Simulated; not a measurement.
Reactions of `[OH][Al]([SH])[Cl]`.

Gas-phase electronic energies from the program, PBE0-D4/def2-TZVP geometries. CCSD(T)/CBS is the MP2 limit (def2-TZVPP, def2-QZVPP) plus CCSD(T) − MP2 in def2-TZVPP, frozen cores. This one scheme is used for every species. DFT in def2-TZVPP. No spin–orbit coupling; open shells (•) take unrestricted orbitals. Each species was taken in one conformer, which may not be the lowest.

```csv
reaction,MP2/CBS(def2) (kJ/mol),CCSD(T)/def2-SVP (kJ/mol),B2PLYP (kJ/mol),revPBE-D4 (kJ/mol),CCSD(T)/CBS(def2) (kJ/mol)
`[OH][Al]([SH])[Cl]` + H–F → `[F][Al]([SH])[Cl]` + H₂O,-42,-48,-44,-42,-44
`[OH][Al]([SH])[Cl]` + `C[SiH2]BN` → `[NH2][Al]([SH])[Cl]` + `C[SiH2]BO`,54,49,53,53,52
`[OH][Al]([SH])[Cl]` + H₂S → `[SH][Al]([SH])[Cl]` + H₂O,18,30,30,14,21
`[OH][Al]([SH])[Cl]` + `NB(O)Cl` → `[OH][Al]([OH])[Cl]` + `NB(S)Cl`,36,52,40,38,40
`[OH][Al]([SH])[Cl]` + NH₃ → `[NH2][Al]([OH])[SH]` + HCl,80,79,77,79,77
`[OH][Al]([SH])[Cl]` + `C=CCCF` → `[OH][AlH][SH]` + `C=CCC(F)Cl`,218,211,215,199,214
`[OH][Al]([SH])[Cl]` + `[F][AlH2]` → `[OH][Al]([SH])[AlH][F]` + HCl,162,156,154,134,149
`[OH][Al]([SH])[Cl]` → `[SH][Al][Cl]`• + `[OH]`•,581,516,534,506,551
```

Largest T1 diagnostic: 0.014, for `[SH][Al][Cl]`•.

Wall times of runs on species here (2 to 12 atoms): revPBE-D4/def2-TZVPP single point (22 runs), 0.15 to 3.1 s each; PBE0-D4/def2-TZVP vibrational analysis (22 runs), 0.8 s to 4 min each. They ran on 2 to 4 threads of various AMD EPYC and Arm Neoverse processors (where recorded). Some hosts were shared with other jobs. The program was a development build.
